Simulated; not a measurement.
The same path of CH₆Ge (8 atoms, charge 0, multiplicity 1) was run twice with different band settings. Lost on the way: Ge1–H2, Ge1–C3. Made: H2–C3.

Level of theory: RKS BHLYP-D4/def2-SVP.

Relaxed end points:

```xyz
8
Properties=species:S:1:pos:R:3
Ge 0.182 -0.027 0.360
H -0.256 -0.295 1.805
C 2.130 0.030 0.239
H 2.560 -0.922 0.558
H 2.443 0.224 -0.789
H 2.528 0.822 0.878
H -0.421 1.309 -0.094
H -0.376 -1.142 -0.534
```

```xyz
8
Properties=species:S:1:pos:R:3
Ge -0.933 0.083 0.313
H 1.331 -0.230 1.398
C 2.162 -0.049 0.705
H 2.701 -0.986 0.560
H 1.810 0.316 -0.262
H 2.816 0.700 1.154
H -0.537 1.220 -0.718
H -0.561 -1.053 -0.727
```

Common settings: movable images 9; climbing image yes; optimiser quadratic models (default); start path through a guess of the saddle point; force threshold 0.03 eV/Å; iteration limit 60; end points relaxed.

| run | spring |
| --- | --- |
| 1 | 5.0 eV/Å² |
| 2 | 50.0 eV/Å² |

(1) What does each run give, and how far can it be trusted?

Results:

(1) Run 1: converged after 21 iterations, highest image 2.981 eV above the first end. A vibrational analysis at the climbing image gives one clearly imaginary mode, 1331i cm⁻¹: a first-order saddle point.
Run 2: converged after 19 iterations, highest image 2.981 eV above the first end. Another band between the same ends (9 images) ends at a top of the same energy, where a vibrational analysis finds 1 clearly imaginary mode.
The orbitals stay closed-shell, which can raise the energy where a bond breaks towards radicals; this wasn't checked here.

Wall-clock times: BHLYP-D4/def2-SVP relaxation (2 runs, 8 atoms), 17 to 19 s each; BHLYP-D4/def2-SVP vibrational analysis, 83 s; BHLYP-D4/def2-SVP path search (2 runs, 8 atoms), 6.8 to 7.8 min each. They ran on one thread of Arm Neoverse V1. Launch command: `dft run input.yaml --threads 1 --pin off --max-ram 2048MiB --backend cpu --events-out ev --progress --plain --runs-dir out`. Each time covers all that its run computed. The hosts were shared with other jobs. The program was a development build.
